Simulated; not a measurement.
Consider the ligand exchange at the Si–N bond: `N[Si](Cl)(Cl)Cl` + `N=C=O` → `O=C=N[Si](Cl)(Cl)Cl` + NH₃.

Computed with an electronic-structure code on PBE0-D4/def2-TZVP structures; ΔE is electronic, products minus reactants. CCSD(T)/CBS is the MP2 limit (def2-TZVPP, def2-QZVPP) plus CCSD(T) − MP2 in def2-TZVPP, frozen cores. This one scheme is used for every species. Functionals use def2-TZVPP. Each species was taken in one conformer, which may not be the lowest.

(1) Is it downhill or uphill in electronic energy at CCSD(T)/CBS, and by how much? (Estimate.)

(2) What do these levels give: BHLYP-D4, r2SCAN0, BHLYP, HF/def2-TZVPP, HF/def2-QZVPP, SCS-MP2/def2-QZVPP? (An estimate is asked.)

Largest T1 diagnostic among the species: 0.018.

## Answers

(1) Computed: Downhill: ΔE = -6.0 kcal/mol.

(2) The calculation gave: BHLYP-D4 -6.7, r2SCAN0 -5.5, BHLYP -6.1, HF/def2-TZVPP -7.0, HF/def2-QZVPP -7.0, SCS-MP2/def2-QZVPP -6.8 kcal/mol.

At CCSD(T), def2-SVP lies −0.7 kcal/mol from the extrapolated value and def2-TZVPP −0.2 kcal/mol. From BLYP to BHLYP (50 % exact exchange), in def2-TZVPP and without D4, ΔE moves by −0.9 kcal/mol. Leaving LDA and LC-ωPBE aside and taking each functional with its dispersion term where it has one, the values, not all of them listed here, spread over 1.6 kcal/mol, from BHLYP-D4 to PBE-D4. LDA lies +1.0 kcal/mol from PBE without D4.

Wall-clock times of runs on species here (4 to 7 atoms): CCSD(T)/def2-SVP single point (4 runs), 0.51 to 3.4 s each; PBE0-D4/def2-TZVP vibrational analysis (4 runs), 7.5 to 96 s each. They ran on 2 to 4 threads of various AMD EPYC, Arm Neoverse and Intel Xeon processors (where recorded). Some hosts were shared with other jobs. The program was a development build.
